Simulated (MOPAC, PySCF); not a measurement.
Constitutional and geometric isomers with formula CH3B3. Isolated molecules, 0 K electronic values unless said otherwise. One relaxed conformer stands for each flexible species; it need not be the lowest. Strings in code marks are SMILES.

Quantity: electronic energy of isomers of CH3B3 relative to `B1B2BC12`, in kcal/mol. Semi-empirical values (MOPAC) are differences of heats of formation.

Level 1: M06-2X/6-31G* // PBE0-D3(BJ)/def2-TZVP (PySCF)
Level 2: frozen-core MP2/6-31G* // PBE0-D3(BJ)/def2-TZVP (PySCF)
Level 3: AM1 // PBE0-D3(BJ)/def2-TZVP (MOPAC)
Level 4: PM3 // PBE0-D3(BJ)/def2-TZVP (MOPAC)

```json
[
 {"species": "`B1B2CB12`", "level 1": "43.6", "level 2": "45.1", "level 3": "66.1", "level 4": "40.0"},
 {"species": "`B=BB=C`", "level 1": "67.6", "level 2": "73.1", "level 3": "122.1", "level 4": "54.6"},
 {"species": "`CB1B=B1`", "level 1": "65.9", "level 2": "58.4", "level 3": "49.7", "level 4": "51.9"},
 {"species": "`B=C=BB`", "level 1": "20.7", "level 2": "19.0", "level 3": "13.8", "level 4": "12.0"},
 {"species": "`BC1=BB1`", "level 1": "28.9", "level 2": "27.4", "level 3": "36.3", "level 4": "49.8"},
 {"species": "`BB1B=C1`", "level 1": "41.9", "level 2": "41.4", "level 3": "48.0", "level 4": "50.3"}
]
```
